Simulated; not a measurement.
The thorium anion Th- inside a hard spherical wall (all orbitals vanish at R), configuration held at [Rn] 6d3 7s2 and not refilled when levels cross. All-electron calculation, scalar-relativistic Kohn-Sham, LDA (Slater exchange, VWN5 correlation), spin-polarised, spherical densities, point nucleus; open shells are filled with parallel spins first (spin-orbit coupling, left out, can overturn this in heavy ions). Program: a radial shooting solver on a logarithmic mesh with Libxc functionals. Eigenvalues in eV for spin up, with the zero of energy where the potential of the charges vanishes at infinity; a dash marks a level that is unbound or too diffuse for the functional's potential to be trusted. A positive occupied level is held by the wall or, in an anion where self-interaction has pushed it up, behind a barrier. The pressure on the wall is -dE/dV.

R (bohr)  E (hartree)  kinetic (hartree)    e(6s)    e(6p)   e(7s)   e(6d)  e(7p, empty)  e(7d, empty)  pressure (GPa)
20        -26434.3412          30840.758  -40.751  -18.270  -0.393   1.318         1.818         2.551        0.000290
15        -26434.3404          30840.761  -40.634  -18.155  -0.309   1.417         2.077         3.587         0.00445
12        -26434.3370          30840.780  -40.373  -17.899  -0.123   1.637         2.467         4.901          0.0396
7         -26434.2193          30841.318  -37.342  -15.002   2.396   4.196         6.596        14.110            4.57
6         -26434.0653          30841.928  -35.244  -13.059   4.668   6.121        10.123        20.482            15.3
5         -26433.6583          30843.479  -31.682   -9.822   9.651   9.788        17.626        32.538            62.0
3         -26426.6816          30869.355   -7.976   14.752  67.690  43.708        92.759        130.19            3040

Run times: 7 timed runs behind this took 0.33 to 0.42 s of wall time each (median 0.36 s), on one thread (processor not recorded).
